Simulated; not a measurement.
Shift of the 1s eigenvalue on ionisation to the NIST ground configuration of the next ion, ion minus parent (eV) across the periodic table, neutral atoms in their NIST ground configurations, period by period with the f blocks last; some elements are not shown. Method: scalar-relativistic Kohn-Sham, PBEsol, spin-polarised, spherical densities, finite nucleus; open shells are filled with parallel spins first (spin-orbit coupling, left out, can overturn this in heavy ions); Fermi nuclear charge, rms radius of each element as measured or else 0.836 A^(1/3) + 0.57 fm; computed with a radial shooting solver on a logarithmic mesh with Libxc functionals.

He -26.02
Li -8.61  Be -11.52  B -13.02  C -15.32  N -17.49  O -18.54  F -20.81  Ne -22.93
Mg -9.12  Al -8.55  Si -9.86  P -11.11  S -11.79  Cl -13.04  Ar -14.24
K -6.23  Ca -6.99  Sc -7.12  Ti -7.40  V -2.77  Cr -7.26  Mn -8.25  Fe -8.49  Co -3.43  Ni -3.41  Cu -8.66  Zn -9.67  Ga -8.44  Ge -9.30  As -10.12  Se -10.49  Br -11.32  Kr -12.10
Rb -5.84  Sr -6.40  Zr -6.74  Nb -6.63  Mo -6.98  Tc -7.53  Ru -7.48  Rh -7.74  Pd -11.32  Ag -8.22  Cd -8.83  In -7.59  Sn -8.21  Sb -8.81  Te -9.06  I -9.65  Xe -10.21
Cs -5.30  Ba -5.73  Lu -8.90  Hf -9.44  Ta -7.24  W -7.51  Re -7.76  Os -8.01  Ir -8.28  Pt -8.29  Au -8.53  Hg -9.08  Tl -7.39  Pb -7.89  Bi -8.39  Po -8.57  At -9.05  Rn -9.51
Fr -5.37  Ra -5.73  Lr -5.49  Rf -8.54  Db -9.00  Sg -9.43  Bh -9.85  Hs -9.91
La -3.72  Ce -3.82  Pr -5.88  Nd -5.98  Pm -6.07  Sm -6.15  Eu -6.23  Gd -6.36  Tb -6.30  Dy -6.39  Ho -6.47  Er -6.56  Tm -6.64  Yb -6.72
Ac -7.21  Th -7.64  Pa -7.35  U -7.49  Np -6.20  Pu -6.21  Am -6.32  Cm -7.95  Bk -6.47  Cf -6.58  Es -6.69  Fm -6.79  Md -6.90  No -7.00

Cost: 210 timed runs behind this needed 0.04 to 4.9 s of wall time each (median 0.26 s), on one thread (processor not recorded).
